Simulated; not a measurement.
The numbers below are computed, except where a source is named.
Bk I, 97 electrons, occupied as [Rn] 5f9 7s2. Code: a radial shooting solver on a logarithmic mesh with Libxc functionals. Model: Dirac Kohn-Sham, BLYP, spin-unpolarised, spherical densities, finite nucleus; open shells fill j = l - 1/2 first; Fermi nuclear charge, rms radius 5.82 fm (estimated from 0.836 A^(1/3) + 0.57 fm).

Radial electron density D(r) = 4 pi r^2 rho(r):

r (bohr),D(r) (e/bohr)
0.003253,106.0
0.004516,132.2
0.006319,151.2
0.008842,154.5
0.01237,143.2
0.01718,135.2
0.02404,153.0
0.03363,185.2
0.04707,181.9
0.06534,155.2
0.09143,175.6
0.1279,175.7
0.179,121.6
0.2485,135.9
0.3478,105.3
0.4866,51.49
0.681,43.87
0.9453,27.11
1.323,14.74
1.851,6.658
2.59,2.142
3.596,0.8687
5.032,0.3477
7.041,0.06996
9.853,0.004999
13.68,0.0001061

D(r) has 4 maxima, at r = 0.00797, 0.0388, 0.109, 0.267 bohr, and minima at 0.0168, 0.0685, 0.192 bohr, inside which lie 2.11, 10.83, 30.25 electrons.

Cost: the run behind this took 0.22 s on one thread of Arm Neoverse V2. The host was shared with other jobs, which can slow a run.
